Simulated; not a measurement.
Results of a calculation; reference values are marked as such.
Task: Valence configurations of Bh I (all share [Rn]). Code: a radial shooting solver on a logarithmic mesh with Libxc functionals. Model: scalar-relativistic Kohn-Sham, PBE, spin-polarised, spherical densities, point nucleus; open shells are filled with parallel spins first (spin-orbit coupling, left out, can overturn this in heavy ions). Order these by energy: 5f14 6d5.5 7s1.5; 5f14 6d3 7s2 7p2; 5f13.5 6d5.5 7s2; 5f12.5 6d7 7s1.5; 5f13 6d6.5 7s1.5; 5f13 6d6 7s2; 5f12 6d7.5 7s1.5; 5f14 6d5 7s2; 5f14 6d7; 5f13.5 6d6 7s1.5.

Result: From the lowest, in eV above it: 5f14 6d5 7s2 0.000; 5f14 6d5.5 7s1.5 1.621; 5f14 6d7 8.544; 5f14 6d3 7s2 7p2 10.521; 5f13.5 6d5.5 7s2 16.955; 5f13.5 6d6 7s1.5 18.440; 5f13 6d6 7s2 34.962; 5f13 6d6.5 7s1.5 36.302; 5f12.5 6d7 7s1.5 55.205; 5f12 6d7.5 7s1.5 75.153. NIST lists [Rn] 5f14 6d5 7s2 as the ground configuration; this level of theory agrees among the configurations tried. The energies are those of spherical high-spin densities, not of single terms.

Cost: 10 timed runs behind this took 0.4 to 0.46 s of wall time each (median 0.42 s), on one thread (processor not recorded).
